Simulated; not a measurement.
C5H15SSi2, charge +1, singlet, at a GFN2-xTB geometry (a state made from the parent by changing its charge); MP2/pcseg-1.

Input for the program:
Input:
```yaml
crystal:
  periodic: [false, false, false]
  atoms:
    - {symbol: C, position_ang: [1.85306372, 2.04858704, -0.15188527]}
    - {symbol: Si, position_ang: [1.93452266, 0.18613151, 0.13532431]}
    - {symbol: C, position_ang: [3.64552364, -0.55117050, 0.37981214]}
    - {symbol: S, position_ang: [0.34185091, -1.10584780, 0.18837470]}
    - {symbol: Si, position_ang: [-1.79152000, -0.07961874, -0.13477463]}
    - {symbol: C, position_ang: [-1.57360711, 0.82085730, -1.79214719]}
    - {symbol: C, position_ang: [-2.84966398, -1.64538971, -0.16182313]}
    - {symbol: C, position_ang: [-1.94541281, 1.01935423, 1.40518948]}
    - {symbol: H, position_ang: [0.86941540, 2.46308422, 0.05697821]}
    - {symbol: H, position_ang: [2.57346791, 2.57042461, 0.47629772]}
    - {symbol: H, position_ang: [2.09902086, 2.28861105, -1.18517101]}
    - {symbol: H, position_ang: [4.30855435, -0.28987968, -0.44350969]}
    - {symbol: H, position_ang: [4.10376620, -0.18207332, 1.29601523]}
    - {symbol: H, position_ang: [3.60216298, -1.63676197, 0.44441097]}
    - {symbol: H, position_ang: [-1.17590050, 0.15670398, -2.55583275]}
    - {symbol: H, position_ang: [-0.91455255, 1.68281394, -1.72558414]}
    - {symbol: H, position_ang: [-2.53434163, 1.18049477, -2.14964821]}
    - {symbol: H, position_ang: [-2.74496372, -2.21023455, 0.76210557]}
    - {symbol: H, position_ang: [-3.90357982, -1.41055740, -0.28521230]}
    - {symbol: H, position_ang: [-2.56258832, -2.30447170, -0.97845242]}
    - {symbol: H, position_ang: [-2.94907270, 1.42908609, 1.47516106]}
    - {symbol: H, position_ang: [-1.76610770, 0.45127496, 2.31498732]}
    - {symbol: H, position_ang: [-1.25635316, 1.86044125, 1.40088767]}
basis:
  gaussian:
    orbitals: pcseg-1.json
total_charge: 1
magnetization: {spin_polarized: false}
correlation: {method: mp2}
```
The basis file holds pcseg-1 in the JSON format of the Basis Set Exchange.

The log (banner, timings and long lists left out):

```
Functional definition: HF
2082 factors; integrals over basis functions are off by at most 1.3e-3 eV
mean field evaluation 1: about -31916.7654 eV, gradient 5.3e1 eV
mean field evaluation 2: about -31916.9826 eV, gradient 5.3e1 eV
mean field evaluation 4: about -31924.5586 eV, gradient 3.9e0 eV
mean field evaluation 8: about -31924.6401 eV, gradient 1.9e-1 eV
mean field -31924.64028825 eV, -1173.2088912946 hartree, gradient 1.2e-6 eV, S^2 0.000000; 0 other end points of the search recorded, 0 dependent functions left out
20 core orbitals not correlated
reference -31924.64028825 eV, -1173.2088912946 hartree; 24, 24 occupied and 155, 155 virtual orbitals, 2082 factors
second order -27.66904466 eV of doubles, -0.00000000 eV of singles
Total energy: -31952.30933290 eV, -1174.2257099310 hartree
```
